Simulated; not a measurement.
Z-matrix (Å, degrees):
```
W
O 1 1.891
N 1 1.753 2 108.7
N 1 1.752 2 108.2 3 120.4
C 1 3.050 2 18.9 3 123.3
O 1 1.917 2 112.6 3 -120.8
C 3 1.416 1 163.1 2 110.1
C 4 1.417 1 160.8 2 -124.9
H 5 1.095 1 115.2 2 -83.8
H 5 1.094 1 125.6 2 56.4
H 5 1.095 1 86.4 2 167.1
H 6 0.959 1 119.8 2 104.5
H 7 1.096 3 111.9 1 9.6
H 7 1.096 3 110.9 1 -111.1
H 7 1.096 3 110.5 1 129.7
H 8 1.096 4 110.5 1 127.9
H 8 1.096 4 110.7 1 -113.1
H 8 1.096 4 111.9 1 7.6
```

Total charge 0; spin multiplicity 1. W takes the def2 core potential.

Problem. List the PBE/def2-TZVPP orbital energies in eV (the Gaussian-basis code of the program). (Best estimate.)

Solution. Computed: Occupied: -510.34, -510.13, -379.98, -379.94, -270.08, -269.52, -269.52, -77.83, -42.36, -42.26, -42.21, -24.77, -24.12, -20.70, -20.57, -16.55, -15.41, -15.18, -12.13, -11.69, -11.01, -10.95, -10.71, -10.56, -10.51, -10.40, -10.38, -10.04, -8.57, -8.28, -7.54, -6.92, -6.50, -6.04, -5.78, -5.34. Lowest empty: -1.00, -0.84, -0.57, -0.18, 0.17, 0.32, 0.87, 1.12.
